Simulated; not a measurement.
A set of 12 reactions (atomization), with CCSD(T)/CBS values in kJ/mol:

```
                                                              reaction       ΔE
                     `F[SiH]1[BH][GeH2]1` → B• + F• + Ge• + 4 H• + Si•   2473.2
                     `FBN([SiH3])[SiH3]` → B• + F• + 7 H• + N• + 2 Si•   4194.9
                                       `SC1CCCCC1` → 6 C• + 12 H• + S•   7626.8
                                `CN1BNP1` → B• + C• + 6 H• + 2 N• + P•   4060.3
                                 `N=CSCO` → 2 C• + 5 H• + N• + O• + S•   3752.9
                              `CC([SeH])=C=N` → 3 C• + 5 H• + N• + Se•   3862.7
                         `CO[Si](N)(O)O` → C• + 7 H• + N• + 3 O• + Si•   5188.6
                                                `[Al][Cl]` → Al• + Cl•    512.4
                      `C[CH2][Mg][Cl]` → 2 C• + Cl• + 5 H• + Mg (atom)   3104.8
                           `CO[SiH](O)F` → C• + F• + 5 H• + 2 O• + Si•   4007.9
`CC[N](C)[Sn]([Cl])([Cl])[N](C)CC` → 6 C• + 2 Cl• + 16 H• + 2 N• + Sn•  10066.5
                                      `FC1(F)CC1` → 3 C• + 2 F• + 4 H•   3645.5
```

Computed with an electronic-structure code on PBE0-D4/def2-TZVP structures; ΔE is electronic, products minus reactants. CBS: MP2 limit from def2 TZ/QZ plus the TZ coupled-cluster correction, frozen cores. Small cases extrapolate CCSD(T) itself. DFT in def2-TZVPP. B3LYP here is the variant with VWN-RPA as its local correlation; programs differ in this. Open shells (•) are unrestricted, without spin–orbit coupling. Spin–orbit coupling would lower the free atoms: a little for Al, B, C, Cl, F, O, S, Si; clearly for Ge, Se; strongly for Sn. def2 core potentials past Kr. Bonds to Ge, Mg, Se, Sn are less sure, by a few kJ/mol each and by 10 to 20 or more in all where they break to atoms, as the def2 sets lack core-valence functions. Scalar relativity is left out up to krypton. Each species was taken in one conformer, which may not be the lowest.

**Question.** Give the mean, mean absolute and largest difference (level minus CCSD(T)/CBS, kJ/mol) for: r2SCAN-D4, B3LYP-D4, ωB97X-V, ωB97M-V, B2PLYP, r2SCAN, B3LYP, MP2/def2-TZVPP, CCSD(T)/def2-TZVPP, MP2/def2-QZVPP, SCS-MP2/def2-QZVPP, HF/CBS(def2), MP2/CBS(def2), CCSD/CBS(def2). (Estimate.)

**Answer.** The calculation gave: 
```csv
level,mean,mean absolute,largest
r2SCAN-D4,5.8,19.4,33.4
B3LYP-D4,-4.4,21.7,53.8
ωB97X-V,11.7,19.1,58.6
ωB97M-V,12.3,19.6,61.5
B2PLYP,-52.1,52.1,-157.0
r2SCAN,-1.1,19.7,-45.3
B3LYP,-47.5,50.0,-159.8
MP2/def2-TZVPP,-43.6,45.9,-146.5
CCSD(T)/def2-TZVPP,-120.2,120.2,-271.7
MP2/def2-QZVPP,27.7,27.8,65.6
SCS-MP2/def2-QZVPP,13.2,16.1,36.8
HF/CBS(def2),-1216.3,1216.3,-2799.3
MP2/CBS(def2),76.4,76.4,125.2
CCSD/CBS(def2),-69.0,69.0,-157.2
```

The largest T1 diagnostic in the set is 0.018, for Al• (customary mark 0.045).

CCSD(T)/CBS is a level of theory with its own doubt, and the functionals carry their triple-zeta basis error, so these figures describe this set and don't rank the functionals.

Wall-clock times of runs on species here (2 to 27 atoms): PBE0-D4/def2-TZVPP single point (12 runs), 0.71 to 11 s each on 2 to 11 threads, plus one NVIDIA H100 GPU for 3 of the runs; r2SCAN-D4/def2-TZVPP single point (12 runs), 1.2 to 12 s each on 2 to 11 threads, plus one NVIDIA H100 GPU for 3 of the runs; wB97X-V/def2-TZVPP single point (12 runs), 1.9 to 17 s each on 2 to 11 threads, plus one NVIDIA H100 GPU for 3 of the runs; wB97M-V/def2-TZVPP single point (12 runs), 2.4 to 24 s each on 2 to 11 threads, plus one NVIDIA H100 GPU for 3 of the runs; PBE0-D4/def2-TZVP relaxation (12 runs), 2.6 to 37 s each on 2 to 11 threads, plus one NVIDIA H100 GPU for 3 of the runs; PBE0-D4/def2-TZVP vibrational analysis (8 runs), 7 s to 2.5 min each on 2 to 4 threads. They ran on various AMD EPYC, Arm Neoverse and Intel Xeon processors (where recorded). Some hosts and some GPUs were shared, and the program was a development build.
